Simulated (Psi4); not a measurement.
H$_{2}$ClSi, charge +1, singlet, geometry from GFN2-xTB (a state made from the parent by changing its charge).

Here is a job for Psi4.
```
memory 2 GB

molecule mol {
1 1
Si   -0.942696    0.010125   -0.027079
Cl    0.980993   -0.010537    0.028179
H    -1.725989    1.238659   -0.066547
H    -1.753149   -1.201289   -0.033390
}

set {
  basis cc-pvdz
  reference rhf
}

energy('ccsd(t)')
print_variables()
```

Problem. What does this run give for the nuclear repulsion energy, coupled-cluster correlation energy (without the perturbative part)?

Solution. 
```json
{
 "nuclear_repulsion_energy": "81.8539 Eh",
 "coupled-cluster correlation energy (without the perturbative part)": "-0.2556 Eh"
}
```
